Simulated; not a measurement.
All-electron atom: the gallium ion Ga6+ in [Ne] 3s1.75 3p6 3d7 4d0.25 (fractional occupations, a model configuration). All-electron calculation, non-relativistic Kohn-Sham, exchange-only r2SCAN, spin-polarised, spherical densities, point nucleus; open shells are filled with parallel spins first; meta-GGA in the generalised Kohn-Sham scheme. Program: a radial shooting solver on a logarithmic mesh with Libxc functionals.

Unscreened Slater integrals over Kohn-Sham orbitals (cm^-1). They are taken over the spin-up orbitals. Empty in this configuration: 4s.

integral    value
F0(4d,4d)   93625
F2(4d,4d)   49332
F4(4d,4d)   33395
F0(4d,3d)  123080
F2(4d,3d)   26483
F4(4d,3d)   12126
G0(4d,3d)  9739.3
G2(4d,3d)   10732
G4(4d,3d)  8017.3
F0(4d,3p)  122990
F2(4d,3p)   24921
G1(4d,3p)  7560.7
G3(4d,3p)  6786.8
F0(4d,3s)  123150
G2(4d,3s)  6792.5
F0(4d,4s)  104370
G2(4d,4s)   46995
F0(3d,3d)  301110
F2(3d,3d)  145940
F4(3d,3d)   92199
F0(3d,3p)  301450
F2(3d,3p)  146190
G1(3d,3p)  176200
G3(3d,3p)  109920
F0(3d,3s)  303450
G2(3d,3s)  134300
F0(3d,4s)  153210
G2(3d,4s)   14794
F0(3p,3p)  304720
F2(3p,3p)  153740
F0(3p,3s)  306570
G1(3p,3s)  203260
F0(3p,4s)  153680
G1(3p,4s)   12538
F0(3s,3s)  308780
F0(3s,4s)  153930
G0(3s,4s)  9285.0
F0(4s,4s)  121930

Derived for the open shells (J is the average intra-shell exchange parameter used in DFT+U). 3d: Racah B = F2/49 - 5 F4/441 = 1933 cm^-1, C = 35 F4/441 = 7317 cm^-1, C/B = 3.79, F4/F2 = 0.632, J = (F2 + F4)/14 = 17010 cm^-1. 4d: Racah B = F2/49 - 5 F4/441 = 628.1 cm^-1, C = 35 F4/441 = 2650 cm^-1, C/B = 4.22, F4/F2 = 0.677, J = (F2 + F4)/14 = 5909 cm^-1.

The calculation behind this took 0.17 s of wall time on one thread (processor not recorded).
